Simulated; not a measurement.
AlCl2(vinyl) (C₂H₃AlCl₂). Total charge 0; singlet. Geometry PBE0-D4/def2-SVP; atoms count from 1.

```xyz
8

Al   -1.377    0.272    0.146
Cl   -3.020    0.989   -0.937
Cl   -1.688   -0.283    2.145
C     0.379    0.109   -0.620
C     1.411   -0.358    0.100
H     0.573    0.392   -1.663
H     1.302   -0.662    1.148
H     2.420   -0.458   -0.319
```

Question: Estimate the Mulliken populations from the PBE0/def2-TZVP orbitals of the program.

Answer: 
```csv
atom,charge (e)
Al1,0.58
Cl2,-0.24
Cl3,-0.25
C4,-0.29
C5,-0.23
H6,0.14
H7,0.15
H8,0.13
```
Mulliken values depend strongly on the basis.

Question: And the Mayer bond orders between heavy atoms (over 0.3)?

Answer: Al1–Cl2 1.20 (2.09 Å); Al1–Cl3 1.19 (2.10 Å); Al1–C4 1.02 (1.92 Å); C4–C5 1.93 (1.34 Å).
